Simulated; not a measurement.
Ligand exchange: Si(CH3)F3 + C2H5FSn → SiF4 + C3H8Sn

Gas-phase species: Si(CH3)F3 (methyltrifluorosilane), singlet; C2H5FSn `C=[CH][SnH2][F]`, singlet; SiF4 `F[Si](F)(F)F`, singlet; C3H8Sn `C=[CH][SnH2][CH3]`, singlet. The partners trade CH3 for F: Si–CH3 and Sn–F bonds give way to Si–F and Sn–CH3.

Shapes, held fixed at every level: PBE0-D4/def2-TZVP. Flexible molecules stand in one conformer, not always the lowest. Programs: an electronic-structure code. The zero-point and thermal change to 298 K, harmonic and unscaled (PBE0-D4/def2-TZVP), is +0.5 kJ/mol.

(1) Estimate ΔH(298 K) of this reaction.

Answers

(1) The highest level, CCSD(T)/def2-TZVPP, gives ΔH(298 K) = -60.7 kJ/mol; the levels span -64.8 to -29.3. The column of differences is taken from that level and isn't an error. No measured value is set beside it here. For atoms past krypton def2 sets carry core potentials with scalar relativity. Outer-core shells of Sn are correlated, in sets that cover them unevenly.

```csv
level,kind,ΔH(298 K) (kJ/mol),less CCSD(T)/def2-TZVPP
HF/def2-SVP,Hartree–Fock,-29.3,+31.4
HF/def2-TZVPP,Hartree–Fock,-51.4,+9.3
PBE-D4/def2-TZVPP,GGA,-34.6,+26.1
B3LYP-D4/def2-TZVPP,global hybrid,-40.5,+20.2
B2PLYP/def2-TZVPP,double hybrid,-46.9,+13.8
MP2/def2-TZVPP,perturbation theory,-64.8,-4.1
CCSD/def2-SVP,coupled cluster or CI,-37.1,+23.6
CCSD(T)/def2-TZVPP,coupled cluster or CI,-60.7,0.0
```

Time and hardware: 24 timed runs behind this (inputs of 5 to 12 atoms) took 0.7 s to 1.9 min of wall time each (median 2.9 s), on 2 to 4 threads of various AMD EPYC, Arm Neoverse and Intel Xeon processors (where recorded). Some hosts were shared, and the program was a development build.
